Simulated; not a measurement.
Reactions of `BC1[SiH2][SiH2]1`.

Isolated molecules relaxed with PBE0-D4/def2-TZVP; ΔE leaves out vibrations. CBS: MP2 limit from def2 TZ/QZ plus the TZ coupled-cluster correction, frozen cores. This one scheme is used for every species. Functionals use def2-TZVPP. For As, Ge outer-core shells are correlated without core-valence functions, which leaves a few kJ/mol of doubt a bond. Scalar relativity is left out up to krypton. Each species was taken in one conformer, which may not be the lowest. Close contacts that the SMILES don't draw, and that count in the energies: H···Si 1.61 Å in `ClC1[SiH2][SiH2]1`.

```csv
reaction,HF/CBS(def2) (kJ/mol),B2PLYP (kJ/mol),CCSD(T)/CBS(def2) (kJ/mol)
`BC1[SiH2][SiH2]1` + HCl → `ClC1[SiH2][SiH2]1` + BH₃,172,177,180
`BC1[SiH2][SiH2]1` + H₂ → `C1[SiH2][SiH2]1` + BH₃,3,39,47
`BC1[SiH2][SiH2]1` + `[OH][GeH3]` → `B[O][GeH3]` + `C1[SiH2][SiH2]1`,-111,-95,-86
`BC1[SiH2][SiH2]1` + `CNCF` → `BN(C)CF` + `C1[SiH2][SiH2]1`,-94,-89,-85
`BC1[SiH2][SiH2]1` + `OC[AsH2]` → `B[AsH]CO` + `C1[SiH2][SiH2]1`,23,32,32
`BC1[SiH2][SiH2]1` + `N=C(O)Cl` → `BOC(=N)Cl` + `C1[SiH2][SiH2]1`,-64,-47,-41
`BC1[SiH2][SiH2]1` + `CC=N` → `BN=CC` + `C1[SiH2][SiH2]1`,-66,-72,-58
`BC1[SiH2][SiH2]1` + `CO[SiH2]N` → `BN[SiH2]OC` + `C1[SiH2][SiH2]1`,-92,-80,-73
```

Largest T1 diagnostic: 0.015, for `BN=CC`.

Wall-clock times of runs on species here (2 to 13 atoms): PBE0-D4/def2-TZVPP single point (18 runs), 0.05 to 6 s each; PBE0-D4/def2-TZVP vibrational analysis (15 runs), 0.15 s to 3.9 min each. They ran on 2 to 4 threads of various AMD EPYC, Arm Neoverse and Intel Xeon processors (where recorded). Some hosts were shared, and the program was a development build.
